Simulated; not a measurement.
# Nudged elastic band run: C$_{2}$H$_{7}$AlFO

The input (input.yaml):

```yaml
crystal:
  periodic: [false, false, false]
  atoms:
    - { symbol: Al, position_ang: [-0.275371, 0.29448, 0.428653] }
    - { symbol: H, position_ang: [-0.310204, 1.875271, 0.354219] }
    - { symbol: C, position_ang: [1.699571, 0.110716, -0.830389] }
    - { symbol: H, position_ang: [1.518047, -0.964145, -0.961027] }
    - { symbol: H, position_ang: [1.386114, 0.741422, -1.670614] }
    - { symbol: C, position_ang: [2.804159, 0.558924, 0.050555] }
    - { symbol: H, position_ang: [3.774792, 0.406442, -0.463793] }
    - { symbol: H, position_ang: [2.732485, 1.631276, 0.286466] }
    - { symbol: H, position_ang: [2.832424, -0.012987, 0.988989] }
    - { symbol: O, position_ang: [-1.375108, -0.590478, -0.529646] }
    - { symbol: H, position_ang: [-1.612324, -1.509137, -0.395411] }
    - { symbol: F, position_ang: [0.353813, -0.440085, 1.802398] }
magnetization:
  spin_polarized: true
  initial_magnetization: 1
basis:
  gaussian: { orbitals: def2-SVP }
hamiltonian:
  xc: pbe0
  dispersion: d4
neb:
  order_check: false
  images: 9
  f_tol: 0.2
  max_iterations: 60
  final_atoms:
    - { symbol: Al, position_ang: [-0.21853088, 0.3128932, -0.39032442] }
    - { symbol: H, position_ang: [0.17497999, 0.9777323, 2.07151914] }
    - { symbol: C, position_ang: [1.67228303, -0.01256879, -0.87713825] }
    - { symbol: H, position_ang: [1.81042862, -1.10703712, -0.79560842] }
    - { symbol: H, position_ang: [1.77882614, 0.22442568, -1.9511489] }
    - { symbol: C, position_ang: [2.72043297, 0.73362009, -0.05749097] }
    - { symbol: H, position_ang: [3.75112115, 0.49354473, -0.36897779] }
    - { symbol: H, position_ang: [2.60716617, 1.8276502, -0.14561722] }
    - { symbol: H, position_ang: [2.64835527, 0.48608452, 1.01490237] }
    - { symbol: O, position_ang: [-1.30360908, -0.99475147, -0.66238351] }
    - { symbol: H, position_ang: [-2.25625674, -0.92377018, -0.58216301] }
    - { symbol: F, position_ang: [0.14320136, 0.08387584, 1.80483098] }
  initial_path:
    images:
      - { positions_ang: [[-0.275371, 0.29448, 0.428653], [-0.310204, 1.875271, 0.354219], [1.699571, 0.110716, -0.830389], [1.518047, -0.964145, -0.961027], [1.386114, 0.741422, -1.670614], [2.804159, 0.558924, 0.050555], [3.774792, 0.406442, -0.463793], [2.732485, 1.631276, 0.286466], [2.832424, -0.012987, 0.988989], [-1.375108, -0.590478, -0.529646], [-1.612324, -1.509137, -0.395411], [0.353813, -0.440085, 1.802398]] }
      - { positions_ang: [[-0.21966658, 0.23030442, 0.33872129], [-0.25533055, 1.50066675, 0.64104474], [1.70555102, 0.08856231, -0.85822642], [1.63202187, -0.97939543, -0.99194985], [1.42924792, 0.69091867, -1.72805492], [2.79280678, 0.60219205, 0.01061843], [3.75674788, 0.36234272, -0.38473134], [2.77844297, 1.65395574, 0.10010882], [2.73392227, 0.18206378, 0.96443078], [-1.4037599, -0.48805762, -0.61237406], [-1.69221292, -1.39409823, -0.46268826], [0.27062723, -0.34775616, 2.04350076]] }
      - { positions_ang: [[-0.16396216, 0.16612885, 0.24878958], [-0.2004571, 1.1260625, 0.92787049], [1.71153104, 0.06640861, -0.88606385], [1.74599674, -0.99464586, -1.02287269], [1.47238184, 0.64041533, -1.78549583], [2.78145455, 0.6454601, -0.02931813], [3.73870377, 0.31824344, -0.30566967], [2.82440094, 1.67663548, -0.08624836], [2.63542054, 0.37711456, 0.93987256], [-1.43241179, -0.38563724, -0.69510211], [-1.77210183, -1.27905946, -0.52996551], [0.18744147, -0.25542732, 2.28460352]] }
      - { positions_ang: [[-0.10825775, 0.10195327, 0.15885787], [-0.14558365, 0.75145825, 1.21469623], [1.71751107, 0.04425492, -0.91390127], [1.85997161, -1.00989629, -1.05379554], [1.51551576, 0.589912, -1.84293675], [2.77010233, 0.68872815, -0.0692547], [3.72065965, 0.27414417, -0.22660801], [2.87035891, 1.69931523, -0.27260553], [2.53691881, 0.57216534, 0.91531435], [-1.46106369, -0.28321686, -0.77783017], [-1.85199075, -1.16402069, -0.59724277], [0.1042557, -0.16309848, 2.52570628]] }
      - { positions_ang: [[-0.05255333, 0.0377777, 0.06892616], [-0.09071019, 0.376854, 1.50152198], [1.72349109, 0.02210122, -0.94173869], [1.97394648, -1.02514672, -1.08471838], [1.55864968, 0.53940867, -1.90037766], [2.7587501, 0.7319962, -0.10919127], [3.70261554, 0.23004489, -0.14754635], [2.91631688, 1.72199497, -0.45896271], [2.43841708, 0.76721612, 0.89075613], [-1.48971558, -0.18079647, -0.86055823], [-1.93187966, -1.04898192, -0.66452002], [0.02106993, -0.07076964, 2.76680905]] }
      - { positions_ang: [[0.00315109, -0.02639788, -0.02100555], [-0.03583674, 0.00224975, 1.78834772], [1.72947111, -5.247e-05, -0.96957611], [2.08792135, -1.04039715, -1.11564123], [1.6017836, 0.48890533, -1.95781858], [2.74739788, 0.77526425, -0.14912783], [3.68457142, 0.18594561, -0.06848469], [2.96227484, 1.74467471, -0.64531989], [2.33991535, 0.9622669, 0.86619791], [-1.51836748, -0.07837609, -0.94328628], [-2.01176858, -0.93394315, -0.73179728], [-0.06211584, 0.02155919, 3.00791181]] }
      - { positions_ang: [[-0.0411853, 0.04146034, -0.09486932], [0.0063266, 0.19734626, 1.84498201], [1.71803349, -0.00255574, -0.95108854], [2.03242281, -1.05372514, -1.05163467], [1.63719211, 0.4360094, -1.95648464], [2.74200489, 0.76693542, -0.13080046], [3.69788137, 0.24746543, -0.12858331], [2.89125311, 1.76126981, -0.54537936], [2.40160333, 0.86703042, 0.8959388], [-1.4754158, -0.26165117, -0.88710573], [-2.06066621, -0.93190855, -0.70187042], [-0.0210524, 0.03402252, 2.76729564]] }
      - { positions_ang: [[-0.0855217, 0.10931855, -0.1687331], [0.04848995, 0.39244277, 1.90161629], [1.70659588, -0.005059, -0.93260097], [1.97692426, -1.06705314, -0.98762811], [1.67260062, 0.38311347, -1.95515071], [2.73661191, 0.75860659, -0.11247309], [3.71119132, 0.30898526, -0.18868193], [2.82023137, 1.7778649, -0.44543882], [2.46329132, 0.77179395, 0.92567969], [-1.43246412, -0.44492625, -0.83092517], [-2.10956384, -0.92987396, -0.67194357], [0.02001104, 0.04648585, 2.52667948]] }
      - { positions_ang: [[-0.12985809, 0.17717677, -0.24259687], [0.0906533, 0.58753928, 1.95825057], [1.69515826, -0.00756226, -0.9141134], [1.92142571, -1.08038113, -0.92362154], [1.70800912, 0.33021754, -1.95381677], [2.73121893, 0.75027775, -0.09414572], [3.72450126, 0.37050508, -0.24878055], [2.74920964, 1.79446, -0.34549829], [2.5249793, 0.67655747, 0.95542058], [-1.38951244, -0.62820132, -0.77474462], [-2.15846147, -0.92783937, -0.64201672], [0.06107448, 0.05894918, 2.28606331]] }
      - { positions_ang: [[-0.17419448, 0.24503499, -0.31646065], [0.13281665, 0.78263579, 2.01488486], [1.68372064, -0.01006552, -0.89562583], [1.86592717, -1.09370912, -0.85961498], [1.74341763, 0.27732161, -1.95248284], [2.72582595, 0.74194892, -0.07581834], [3.73781121, 0.4320249, -0.30887917], [2.6781879, 1.8110551, -0.24555776], [2.58666729, 0.58132099, 0.98516148], [-1.34656076, -0.8114764, -0.71856406], [-2.2073591, -0.92580478, -0.61208986], [0.10213792, 0.07141251, 2.04544715]] }
      - { positions_ang: [[-0.21853088, 0.3128932, -0.39032442], [0.17497999, 0.9777323, 2.07151914], [1.67228303, -0.01256879, -0.87713825], [1.81042862, -1.10703712, -0.79560842], [1.77882614, 0.22442568, -1.9511489], [2.72043297, 0.73362009, -0.05749097], [3.75112115, 0.49354473, -0.36897779], [2.60716617, 1.8276502, -0.14561722], [2.64835527, 0.48608452, 1.01490237], [-1.30360908, -0.99475147, -0.66238351], [-2.25625674, -0.92377018, -0.58216301], [0.14320136, 0.08387584, 1.80483098]] }
```

Command:

```bash
$ dft run input.yaml --threads 4 --pin off --max-ram 5120MiB --backend cpu --events-out ev --progress --plain --runs-dir out
```

Output, in part (warnings, iteration lines, the closing report on the highest movable image, with atoms numbered from 0):

```
NEB end point (image 0): max|allowed force component| = 1.629e-2 eV/Å (the criterion of neb.relax_end_points is 4.000e-2)
NEB end point (image 10): max|allowed force component| = 2.682e-2 eV/Å (the criterion of neb.relax_end_points is 4.000e-2)
NEB iter   1: max|band force component| = 5.436e1 eV/Å  barrier→ = 9.0043 eV  barrier← = 7.6352 eV  Δτ_max = 0.2000 Å  (336 SCF iters)
NEB iter   2: max|band force component| = 8.236e0 eV/Å  barrier→ = 3.0721 eV  barrier← = 1.7030 eV  Δτ_max = 0.2000 Å  (320 SCF iters)
NEB iter   3: max|band force component| = 5.587e0 eV/Å  barrier→ = 2.2537 eV  barrier← = 0.8846 eV  Δτ_max = 0.2000 Å  (307 SCF iters)
NEB iter   4: max|band force component| = 4.193e0 eV/Å  barrier→ = 2.0357 eV  barrier← = 0.6665 eV  Δτ_max = 0.2000 Å  (307 SCF iters)
NEB iter   5: max|band force component| = 2.619e0 eV/Å  barrier→ = 1.7120 eV  barrier← = 0.3428 eV  Δτ_max = 0.2000 Å  (299 SCF iters)
NEB iter   6: max|band force component| = 2.303e0 eV/Å  barrier→ = 1.9242 eV  barrier← = 0.5551 eV  Δτ_max = 0.1024 Å  (303 SCF iters)
NEB iter   7: max|band force component| = 1.749e0 eV/Å  barrier→ = 1.6659 eV  barrier← = 0.2968 eV  Δτ_max = 0.1033 Å  (285 SCF iters)
NEB iter   8: max|band force component| = 1.660e0 eV/Å  barrier→ = 1.6227 eV  barrier← = 0.2536 eV  Δτ_max = 0.1036 Å  (291 SCF iters)
NEB iter   9: max|band force component| = 8.049e-1 eV/Å  barrier→ = 1.5947 eV  barrier← = 0.2256 eV  Δτ_max = 0.2000 Å  (283 SCF iters)
NEB iter  10: max|band force component| = 7.792e-1 eV/Å  barrier→ = 1.5655 eV  barrier← = 0.1964 eV  Δτ_max = 0.2000 Å  (284 SCF iters)
NEB iter  11: max|band force component| = 3.673e-1 eV/Å  barrier→ = 1.5681 eV  barrier← = 0.1989 eV  CI = image 4  Δτ_max = 0.2000 Å  (280 SCF iters)
NEB iter  12: max|band force component| = 6.288e-1 eV/Å  barrier→ = 1.6051 eV  barrier← = 0.2360 eV  CI = image 4  Δτ_max = 0.1013 Å  (281 SCF iters)
NEB iter  13: max|band force component| = 3.438e-1 eV/Å  barrier→ = 1.5875 eV  barrier← = 0.2184 eV  CI = image 4  Δτ_max = 0.1000 Å  (279 SCF iters)
NEB iter  14: max|band force component| = 2.854e-1 eV/Å  barrier→ = 1.5688 eV  barrier← = 0.1997 eV  CI = image 4  Δτ_max = 0.1001 Å  (285 SCF iters)
NEB iter  15: max|band force component| = 1.131e-1 eV/Å  barrier→ = 1.5655 eV  barrier← = 0.1964 eV  CI = image 4  Δτ_max = 0.0000 Å  (553 SCF iters)
Total energy: -13531.53621860 eV, -497.2747840288 hartree
Atom 0 at    -0.104166     0.154602    -0.115133 Å, force    -0.042528     0.028744    -0.095204 eV/Å
Atom 1 at    -0.403124     1.262734     1.412301 Å, force    -0.002661     0.000904     0.047452 eV/Å
Atom 2 at     1.655108     0.232326    -0.970289 Å, force     0.038890    -0.012503     0.025648 eV/Å
Atom 3 at     1.786870    -0.736268    -1.486065 Å, force     0.029793    -0.004541     0.011447 eV/Å
Atom 4 at     1.639683     0.994589    -1.768316 Å, force    -0.032886     0.001093    -0.006101 eV/Å
Atom 5 at     2.801821     0.503870     0.005052 Å, force    -0.023859    -0.034090    -0.002975 eV/Å
Atom 6 at     3.785765     0.492835    -0.492277 Å, force    -0.004920     0.009964    -0.022423 eV/Å
Atom 7 at     2.698611     1.486636     0.493047 Å, force    -0.002968    -0.002194     0.006666 eV/Å
Atom 8 at     2.842261    -0.247309     0.810417 Å, force     0.012682     0.008958     0.003512 eV/Å
Atom 9 at    -1.189774    -1.101998    -0.485263 Å, force     0.029268    -0.065808    -0.042843 eV/Å
Atom 10 at    -2.061028    -1.309204    -0.149725 Å, force    -0.004650     0.054862     0.024934 eV/Å
Atom 11 at     0.076372     0.368884     1.806651 Å, force     0.003841     0.014610     0.049887 eV/Å
Dipole moment:    -0.161991     0.142546     0.101240 e Å
```

It converged. The threshold of 0.2 eV/Å is loose, so the images may lie well off the minimum-energy path. The order of the point at the top wasn't checked.

Final band (atoms are numbered from 1 in the order of the input):

| image | path coordinate (Å) | energy (eV) | Al1–H2 (Å) | Al1–F12 (Å) | H2–F12 (Å) |
| --- | --- | --- | --- | --- | --- |
| 0 | 0.00 | 0.00 | 1.58 | 1.68 | 2.81 |
| 1 | 0.62 | 0.05 | 1.58 | 1.67 | 2.73 |
| 2 | 1.24 | 0.64 | 1.63 | 1.67 | 2.29 |
| 3 | 1.85 | 0.94 | 1.98 | 1.72 | 1.74 |
| 4 | 2.47 | 1.57 | 1.91 | 1.94 | 1.09 |
| 5 | 2.90 | 1.42 | 2.28 | 2.14 | 0.95 |
| 6 | 3.32 | 1.39 | 2.48 | 2.23 | 0.94 |
| 7 | 3.74 | 1.38 | 2.54 | 2.23 | 0.93 |
| 8 | 4.16 | 1.38 | 2.53 | 2.25 | 0.93 |
| 9 | 4.58 | 1.37 | 2.54 | 2.23 | 0.93 |
| 10 | 5.00 | 1.37 | 2.58 | 2.24 | 0.93 |

Time of the run: 4.5 min on 4 threads of Arm Neoverse V2, on a shared host, peak memory 0.33 GiB.
